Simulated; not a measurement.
Reactions of GaGeH7Si (`[SiH3][GeH2][GaH2]`).

Gas-phase electronic energies from the program, PBE0-D4/def2-TZVP geometries. CBS: MP2 limit from def2 TZ/QZ plus the TZ coupled-cluster correction, frozen cores. This one scheme is used for every species. DFT in def2-TZVPP. Elements past krypton have def2 core potentials. For Ga, Ge, Sb outer-core shells are correlated without core-valence functions, which leaves a few kJ/mol of doubt a bond. Scalar relativity is left out up to krypton. One conformer a species, not always the lowest. Close contacts that the SMILES don't draw, and that count in the energies: Ga···O 2.20 Å in `O[Si](O)(O)[O][GaH2]`.

```
                                                                           reaction  CCSD(T)/CBS(def2) (kJ/mol)
                  `[SiH3][GeH2][GaH2]` + `B1CN1` → `[GaH2][N]1BC1` + `[SiH3][GeH3]`                         -26
                `[SiH3][GeH2][GaH2]` + `C[SiH3]` → `C[SiH2][GaH2]` + `[SiH3][GeH3]`                          35
     `[SiH3][GeH2][GaH2]` + `[SH][AlH][SH]` → `[SiH3][S][AlH][SH]` + `[GaH2][GeH3]`                           ?
        `[SiH3][GeH2][GaH2]` + `OCC(F)(F)F` → `FC(F)(F)C[O][GaH2]` + `[SiH3][GeH3]`                         -30
`[SiH3][GeH2][GaH2]` + `[SiH3]N[SiH3]` → `[SiH3][N]([SiH3])[GaH2]` + `[SiH3][GeH3]`                         -24
   `[SiH3][GeH2][GaH2]` + `[CH3][AlH][SH]` → `[CH3][AlH][S][SiH3]` + `[GaH2][GeH3]`                           ?
                         `[SiH3][GeH2][GaH2]` + H₂O → `[OH][GeH2][SiH3]` + `[GaH3]`                          40
                  `[SiH3][GeH2][GaH2]` + `COC=S` → `COC([SiH3])=S` + `[GaH2][GeH3]`                          41
    `[SiH3][GeH2][GaH2]` + `O[Si](O)(O)O` → `O[Si](O)(O)[O][GaH2]` + `[SiH3][GeH3]`                         -52
   `[SiH3][GeH2][GaH2]` + `[NH2][SbH][OH]` → `[OH][SbH][NH][SiH3]` + `[GaH2][GeH3]`                           ?
```

(1) Fill in the missing values. (An estimate is asked.)

Largest T1 diagnostic: 0.017, for `COC([SiH3])=S`.

Results:

(1) Computed: `[SiH3][GeH2][GaH2]` + `[SH][AlH][SH]` → `[SiH3][S][AlH][SH]` + `[GaH2][GeH3]`: -34.5 kJ/mol; `[SiH3][GeH2][GaH2]` + `[CH3][AlH][SH]` → `[CH3][AlH][S][SiH3]` + `[GaH2][GeH3]`: -34.1 kJ/mol; `[SiH3][GeH2][GaH2]` + `[NH2][SbH][OH]` → `[OH][SbH][NH][SiH3]` + `[GaH2][GeH3]`: -34.9 kJ/mol.

Wall-clock times of runs on species here (3 to 12 atoms): PBE0-D4/def2-TZVPP single point (24 runs), 0.2 to 14 s each on 2 to 4 threads, plus one NVIDIA H100 GPU for one of the runs; PBE0-D4/def2-TZVP relaxation (24 runs), 0.8 s to 2.5 min each on 2 to 4 threads, plus one NVIDIA H100 GPU for 2 of the runs; CCSD(T)/def2-TZVPP single point (24 runs), 0.3 s to 4.9 min each on 2 to 4 threads, plus one NVIDIA H100 GPU for 5 of the runs; PBE0-D4/def2-TZVP vibrational analysis (22 runs), 0.8 s to 4.6 min each on 2 to 4 threads, plus one NVIDIA H100 GPU for 2 of the runs. They ran on various AMD EPYC, Arm Neoverse and Intel Xeon processors (where recorded). Some hosts and some GPUs were shared, and the program was a development build.
